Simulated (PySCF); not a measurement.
C2H (SMILES [C]#C), doublet, at a GFN2-xTB geometry.

Input for PySCF:
```python
from pyscf import gto, scf, dft

mol = gto.Mole()
mol.atom = '''
    C    -0.000000   -0.000000   -0.468661
    C     0.000000    0.000000    0.723271
    H    -0.000000   -0.000000   -1.527659
'''
mol.basis = 'cc-pvdz'
mol.charge = 0
mol.spin = 1
mol.verbose = 5
mol.build()

mf = dft.UKS(mol)
mf.xc = 'wb97x_v'
mf.kernel()
```

Q: What does this run give for the nuclear repulsion energy, dipole moment, <S^2>, number of basis functions, HOMO energy?

A: 
```json
{
 "nuclear_repulsion_energy": "20.3915 Eh",
 "dipole_moment": "0.76 D",
 "<S^2>": "0.772",
 "number_of_basis_functions": "33",
 "HOMO energy": "-10.96 eV"
}
```

These values belong to the state on which the SCF converged, which isn't shown to be the lowest.
